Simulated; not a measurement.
Results of a calculation; reference values are marked as such.
Neutral tennessine, configuration [Rn] 5f14 6d10 7s2 7p5 (a chosen configuration; the ground configuration is not known). Code: a radial shooting solver on a logarithmic mesh with Libxc functionals. Model: scalar-relativistic Kohn-Sham, BLYP, spin-polarised, spherical densities, finite nucleus; open shells are filled with parallel spins first (spin-orbit coupling, left out, can overturn this in heavy ions); Fermi nuclear charge, rms radius 6.13 fm (estimated from 0.836 A^(1/3) + 0.57 fm).

Normalised radial functions P(r) = r R(r), r in bohr:

```
   r/bohr * 6d up (the largest magnitude, 1.01, reaches the edge; | marks zero)
0.0005919                             *
0.0006946                             *
0.0008086                             *
0.0009489                             *
 0.001114                             *
 0.001307                             *
 0.001533                             *
   0.0018                             *
 0.002112                             *
 0.002458                             *
 0.002885                             *
 0.003386                             *
 0.003973                             *
 0.004662                             *
 0.005471                             *
 0.006421                             *
 0.007475                             *
 0.008772                             *
  0.01029                             *
  0.01208                             |*
  0.01418                             |*
  0.01664                             |*
  0.01952                             | *
  0.02273                             | *
  0.02667                             |  *
   0.0313                             |   *
  0.03673                             |    *
   0.0431                             |     *
  0.05058                             |      *
  0.05936                             |      *
   0.0691                             |      *
  0.08109                             |     *
  0.09516                             |   *
   0.1117                             *
    0.131                         *   |
   0.1538                     *       |
   0.1805                   *         |
   0.2101                    *        |
   0.2465                        *    |
   0.2893                             |*
   0.3395                             |       *
   0.3984                             |            *
   0.4676                             |             *
   0.5487                             |        *
   0.6388                             |*
   0.7496                   *         |
   0.8797         *                   |
    1.032   *                         |
    1.211  *                          |
    1.422    *                        |
    1.668         *                   |
    1.942               *             |
    2.279                    *        |
    2.675                        *    |
    3.139                          *  |
    3.683                            *|
    4.322                             *
    5.072                             *
    5.905                             *
    6.929                             *
    8.132                             *
    9.543                             *
```

6d up: eigenvalue -31.002 eV, 3 radial nodes at r = 0.112, 0.281, 0.645 bohr, <r> = 1.35 bohr, 90 % of the charge inside 1.97 bohr.

Timing: the calculation behind this took 0.42 s on one thread (processor not recorded).
